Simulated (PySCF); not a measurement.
B(H)(Cl)2(NH3) (BCl2H4N), SMILES ClBCl.N (of its parts, which are bonded in the computed structure), neutral, multiplicity 1. Geometry: B3LYP-D3(BJ)/def2-SVP.

These are B3LYP-D3(BJ)/def2-SVP (PySCF) values and carry that method's errors.

Harmonic wavenumbers (cm⁻¹): 175, 235, 258, 347, 599, 662, 712, 872, 900, 1085, 1113, 1326, 1593, 1605, 2571, 3423, 3536, 3551. Rotational constants (GHz): 6.029, 2.788, 2.035; symmetry number 1.

Work out the zero-point energy and the ideal-gas rigid-rotor harmonic-oscillator thermochemistry at 298.15 K and 1 atm.

ZPE = ½ Σ hcν = ½ × 24562 cm⁻¹ = 146.91 kJ/mol. H − E(el) = 163.46 kJ/mol. Entropy in J/(mol K): translation 166.15, rotation 111.48, vibration 36.12, total 313.75. G − E(el) = 69.92 kJ/mol. Cp = 81.71 J/(mol K).
